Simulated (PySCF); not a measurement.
Two-component Hartree-Fock for Es⁹⁶⁺ (einsteinium, charge +96)

Start: [He] 2s1; 2s1/2 filled at m_j = +1/2. Calculated with PySCF 2.14 in an uncontracted even-tempered set (16 s from 110 bohr⁻², ratio 2.4; 14 p from 140 bohr⁻², ratio 2.4; 5 d from 430 bohr⁻², ratio 2.6; 4 f from 640 bohr⁻², ratio 2.6): generalised Hartree-Fock with the X2C-1e Hamiltonian and a Gaussian nucleus; one run each with spin-orbit coupling (SO) switched off, then screened by Boettger's factors.

```
spinor shell  electrons  ε, spin-free (eV)  ε, screened SO (eV)  weight of nominal j (screened SO)  rms radius, screened SO (bohr)
       1s1/2          2          -154142.3            -154142.3                              1.000                          0.0135
       2s1/2          1           -39528.0             -39528.0                              1.000                          0.0530
```

```json
{"quantity": "E (hartree)", "spin-free": "-12923.45612", "screened SO": "-12923.45612"}
{"quantity": "M_J", "spin-free": "1/2", "screened SO": "1/2"}
{"quantity": "⟨J²⟩", "spin-free": "0.750", "screened SO": "0.750"}
{"quantity": "⟨L²⟩", "spin-free": "0.000", "screened SO": "0.000"}
{"quantity": "⟨S²⟩", "spin-free": "0.750", "screened SO": "0.750"}
```

Each row is a mean over spinors that exchange with the open shell spreads, by up to 139.82 eV (1s1/2).

Breit and QED terms are absent; they matter most for the inner s and p1/2 levels.

Densities and radii are taken from the X2C orbitals without a picture-change correction, which distorts them close to the nucleus.

Without spin-orbit coupling the j labels of p, d and f shells carry no meaning; the spin-free column gives the mean over the occupied spinors of each nl shell.
